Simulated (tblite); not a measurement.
Parent: `[CH:1]#[C:2][Si@H:3]1[CH:4]=[CH:5][SiH2:6][O:7]1`, C4H6OSi2.

Computed geometry: GFN2-xTB, gas phase. One conformer each, not checked by frequencies here.

| coordinate of the parent | value |
| --- | --- |
| C1≡C2 | 1.202 Å |
| C2–Si3 | 1.850 Å |
| Si3–C4 | 1.891 Å |
| C4=C5 | 1.334 Å |
| C5–Si6 | 1.890 Å |
| Si6–O7 | 1.640 Å |
| Si3–O7 | 1.645 Å |
| C1–C2–Si3 | 179.3° |
| C2–Si3–C4 | 112.2° |
| C2–Si3–O7 | 109.5° |
| C4–Si3–O7 | 97.0° |
| Si3–C4–C5 | 113.3° |
| C4–C5–Si6 | 113.5° |
| C5–Si6–O7 | 97.0° |
| Si3–O7–Si6 | 119.3° |

**Question.** In one relative the bonds that all share with the parent change as follows (parent's numbers): C1–C2 0.000, C2–Si3 +0.001, Si3–C4 -0.008, C4–C5 +0.004, C5–Si6 +0.007, Si6–O7 -0.006, Si3–O7 +0.006 Å. Which is it?
A. `[CH:1]#[C:2][Si@@H:3]1[CH:4]=[C:5]([CH3:6])[SiH2:7][O:8]1`
B. `[CH:1]#[C:2][Si@H:3]1[CH:4]=[C:5]([O:6][CH:7]=[O:8])[SiH2:9][O:10]1` with C4–C5–O6–C7 180°, C5–O6–C7–O8 0°

**Answer.** A. The changes in all of them (Å):

| SMILES | C1–C2 | C2–Si3 | Si3–C4 | C4–C5 | C5–Si6 | Si6–O7 | Si3–O7 |
| --- | --- | --- | --- | --- | --- | --- | --- |
| C#C[Si@@H]1C=C(C)[SiH2]O1 | 0.000 | +0.001 | -0.008 | +0.004 | +0.007 | -0.006 | +0.006 |
| C#C[Si@H]1C=C(OC=O)[SiH2]O1 | 0.000 | 0.000 | +0.001 | -0.005 | +0.008 | +0.023 | -0.017 |

Atoms are paired thus: C#C[Si@@H]1C=C(C)[SiH2]O1: C1 = C1, C2 = C2, Si3 = Si3, C4 = C4, C5 = C5, Si6 = Si7, O7 = O8; C#C[Si@H]1C=C(OC=O)[SiH2]O1: C1 = C1, C2 = C2, Si3 = Si3, C4 = C4, C5 = C5, Si6 = Si9, O7 = O10.

Time and hardware: 3 timed runs behind this (GFN2-xTB geometry optimisation; inputs of 13 to 16 atoms) needed 0.63 to 1.2 s of wall time each, on one thread of Arm Neoverse N1 or Arm Neoverse V2. The hosts were shared with other jobs.
